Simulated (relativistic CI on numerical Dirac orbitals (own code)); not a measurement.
# Bk2+: 5f valence photoemission

Computed with this model: Dirac-Coulomb-Breit CI, orbitals from a KLI potential per configuration, a model potential for QED, valence Slater integrals scaled by 0.7, multiplet model of photoemission in the sudden approximation; configurations [Rn] 5f9 → [Rn] 5f8; 80 K; Lorentzian 0.28 eV and Gaussian 0.3 eV FWHM. Energies are those of the free ion, without screening or charge transfer. The energies are binding energies and can lie tens of eV above those of solids. S is read from ⟨S²⟩ = S(S + 1).

Computed curve for free ion, scaled to 100 at the maximum (points under 2 are left out and the grid is thinned):

```
Energy (eV)  Intensity
       18.3        2.0
       18.4        2.3
       18.6        3.1
       18.7        3.6
       18.8        4.4
       18.9        5.4
       19.1        9.3
       19.2       13.4
       19.3       21.0
       19.4       35.0
       19.6       78.2
       19.7       86.5
       19.8       77.0
       19.9       61.5
       20.1       51.1
       20.2       50.5
       20.3       46.1
       20.4       37.4
       20.6       19.4
       20.7       15.1
       20.8       13.9
       20.9       15.3
       21.1       26.9
       21.2       34.6
       21.3       39.5
       21.4       42.2
       21.6       62.4
       21.7       81.6
       21.8       96.0
       21.9      100.0
       22.1       93.5
       22.2       83.1
       22.3       67.1
       22.4       52.4
       22.6       37.2
       22.7       33.9
       22.8       33.5
       22.9       36.9
       23.1       44.2
       23.2       40.1
       23.3       31.4
       23.4       23.4
       23.6       17.3
       23.7       16.3
       23.8       15.1
       23.9       13.3
       24.1        8.6
       24.2        6.9
       24.3        6.0
       24.4        5.5
       24.6        4.8
       24.7        4.5
       24.8        4.5
       24.9        4.9
       25.1        6.6
       25.2        6.2
       25.3        5.0
       25.4        3.8
       25.6        2.7
       25.7        2.3
```

The ground state has S = 2.17, and the centroid lies at 21.52 eV.
